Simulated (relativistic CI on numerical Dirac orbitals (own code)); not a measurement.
**Line list: Electric-dipole lines, Fl II**

Computed by Dirac-Coulomb-Breit CI, KLI orbitals optimised for each configuration, QED by a radiative potential, valence Slater integrals scaled by 0.85, P86 correlation energy added to each configuration (own radial code, finite nucleus).

CI space (outside the closed core [Rn] 5f14 6d10): 7s2 7p, 7s2 7d, 7s2 8s, 7s 7p2, 7s2 8p, 7s2 9s, 7s2 8d, 7s2 9p, 7s2 6f, 7s2 7f, 7s2 5g, 7s2 9d, 7s2 8f, 7s2 9f, 7p3, 7s 7p 7d. Levels of other configurations are missing.

```csv
λ vac (Å),Lower,Upper,A (s⁻¹),gf,Branching (%)
969.57,7s2 7p 2P°_1/2 [1],7s 7p2 4P_3/2 [9],1.90e+08,1.07e-01,80.2
1079.8,7s2 7p 2P°_1/2 [1],7s2 7d 2D_3/2 [6],1.15e+09,8.01e-01,88.7
1309.5,7s2 7p 2P°_1/2 [1],7s2 8s 2S_1/2 [4],9.42e+08,4.84e-01,67.4
1357.3,7s2 7p 2P°_1/2 [1],7s 7p2 4P_1/2 [3],3.24e+08,1.79e-01,98.5
1623.2,7s2 7p 2P°_3/2 [2],7s 7p2 4P_3/2 [9],4.55e+07,7.19e-02,19.2
1941.0,7s2 7p 2P°_3/2 [2],7s2 7d 2D_5/2 [7],7.67e+08,2.60e+00,100.0
1957.7,7s2 7p 2P°_3/2 [2],7s2 7d 2D_3/2 [6],1.46e+08,3.36e-01,11.3
4104.9,7s 7p2 4P_1/2 [3],7s2 8p 2P°_3/2 [8],9.50e+06,9.60e-02,5.6
4614.5,7s2 8s 2S_1/2 [4],7s2 8p 2P°_3/2 [8],1.55e+08,1.98e+00,91.4
5858.2,7s 7p2 4P_1/2 [3],7s2 8p 2P°_1/2 [5],5.64e+06,5.80e-02,8.2
6954.2,7s2 8s 2S_1/2 [4],7s2 8p 2P°_1/2 [5],6.28e+07,9.10e-01,91.8
8069.6,7s2 8p 2P°_1/2 [5],7s 7p2 4P_3/2 [9],1.40e+06,5.46e-02,0.6
```

Terms are leading LS components. Brackets give the number of a level in order of energy, since labels repeat. The list gives strong lines, with weight on those to low levels, without lines whose two gauges differ by over a factor of 2.5, among the lowest 9 of 60 levels, so that lines to higher ones, which can be the strongest, are missing, and without lines across small gaps between configurations, and without 2 lines that miss the measured interval by over 3.5 %, start from a term whose rates miss tabulated ones by over 60 %, have gauges far apart or, lacking measured levels, span too small a gap for the errors found; lines with a level outside our table were not tested and can miss by more. Levels whose partners in the same complex of configurations lie outside the list can be far off, and so can their lines. Rates are taken at the computed energies, electric ones in the length gauge.

Correlation outside the listed configurations is missing or only estimated: errors of thousands of cm⁻¹ between configurations and terms are usual at this charge. Rates and lifetimes follow the computed energies and can be off by large factors. The fine structure of a lone outer electron comes out too small, for d and f at times inverted, and misplaced configurations move strength between like terms.

The calculation behind this took 4.4 s (wall time) on one thread (processor not recorded).
